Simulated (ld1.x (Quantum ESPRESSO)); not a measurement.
**How hard is this cobalt (Co) PAW potential?**

Co (Z = 27), PAW, made with ld1.x (Quantum ESPRESSO) 7.5 (PBE, scalar-relativistic). Core [Ar], reference 3d7 4s1 4p1. Waves: 4s (bound): rcut 1.75, rcutus 1.95 bohr; 4s channel at 0.8 Ry: rcut 1.75, rcutus 1.95 bohr; 4p (bound): rcut 2.65, rcutus 3.55 bohr; 4p channel at 2.7 Ry: rcut 2.65, rcutus 3.55 bohr; 3d (bound): rcut 1.15, rcutus 1.55 bohr; 3d channel at 0.1 Ry: rcut 1.15, rcutus 1.55 bohr; 4f channel at 0.15 Ry: rcut 3.05, rcutus 3.50 bohr; 4f channel at 2.55 Ry: rcut 3.05, rcutus 3.50 bohr. Local part: all-electron potential smoothed inside 2.10 bohr (lloc = -1). Core correction: Bessel-smoothed model core, default radius (core density twice the valence density). Augmentation charge: BESSEL, radius 0.85 bohr.

The pseudo-atom Hamiltonian at the reference potential is diagonalised in spherical Bessel functions j_l(qr) that vanish at 20 bohr, with q² up to the cutoff. All-electron valence levels (Ry): 4s -0.4867, 4p -0.1557, 3d -0.7359.

Question: How do the lowest levels (Ry) of each channel move with the cutoff, and are there ghosts?

Answer:

```tsv
cutoff (Ry)	s #1	s #2	p #1	d #1	f #1	Σ f·Δε (mRy)
8	-0.4850	-0.0279	-0.1557	0.0293	0.0927	5358.5
15	-0.4866	-0.0281	-0.1557	-0.0785	0.0927	4602.0
30	-0.4867	-0.0281	-0.1557	-0.6800	0.0927	391.7
45	-0.4867	-0.0281	-0.1557	-0.7349	0.0927	7.4
70	-0.4868	-0.0281	-0.1557	-0.7358	0.0927	1.3
100	-0.4868	-0.0281	-0.1557	-0.7359	0.0927	0.4
400	-0.4868	-0.0281	-0.1557	-0.7359	0.0927	0.0
```

Result: no extra level below or beside the all-electron valence levels (s, p, d, f tested); 10 mRy is reached at 45 Ry and 1 mRy at 80 Ry.

The calculation behind this needed 2.2 s of wall time on one thread (processor not recorded).
